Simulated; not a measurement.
Problem. Fl, configuration [Rn] 5f14 6d10 7s2 7p2 (a chosen configuration; the ground configuration is not known). Calculated with a radial shooting solver on a logarithmic mesh with Libxc functionals: scalar-relativistic Kohn-Sham, LDA (Slater exchange, Perdew-Zunger correlation), spin-polarised, spherical densities, finite nucleus; open shells are filled with parallel spins first (spin-orbit coupling, left out, can overturn this in heavy ions); Fermi nuclear charge, rms radius 6.1 fm (estimated from 0.836 A^(1/3) + 0.57 fm). Some entries of the table are withheld. Estimate them.

orbital,occ.,eigenvalue (hartree),r(max) (bohr)
1s up,1,-7411.652,0.005014
1s down,1,-7411.652,0.005014
2s up,1,-1522.584,0.03310
2s down,1,-1522.584,0.03310
2p up,3,-1129.191,0.03108
2p down,3,-1129.191,0.03108
3s up,1,-409.9320,0.09621
3s down,1,-409.9318,0.09621
3p up,3,-305.2766,0.1055
3p down,3,-305.2764,0.1055
3d up,5,-244.0308,0.08758
3d down,5,-244.0305,0.08758
4s up,1,-118.1729,0.2134
4s down,1,-118.1726,0.2134
4p up,3,-84.33756,0.2407
4p down,3,-84.33723,0.2407
4d up,5,-61.07232,0.2437
4d down,5,-61.07200,0.2437
4f up,7,-39.78609,0.2048
4f down,7,-39.78578,0.2048
5s up,1,-31.27296,0.4241
5s down,1,-31.27243,0.4241
5p up,3,-19.92200,0.4888
5p down,3,-19.92144,0.4888
5d up,5,-11.38373,0.5371
5d down,5,-11.38303,0.5371
6s up,1,-5.98282,0.8342
6s down,1,-5.98147,0.8342
5f up,7,-3.61908,0.5885
5f down,7,-3.61816,0.5885
6p up,3,-2.85673,(1)
6p down,3,-2.85518,(2)
6d up,5,-0.63700,1.295
6d down,5,-0.62967,1.293
7s up,1,-0.58406,1.890
7s down,1,-0.56331,1.878
7p up,2,(3),2.843
7p down,0,(4),2.808

Solution. 
(1) 6p up r(max) (bohr): 1.015
(2) 6p down r(max) (bohr): 1.015
(3) 7p up eigenvalue (hartree): -0.13870
(4) 7p down eigenvalue (hartree): -0.10506

Time and hardware: the calculation behind this took 3 s (wall time) on one thread (processor not recorded).
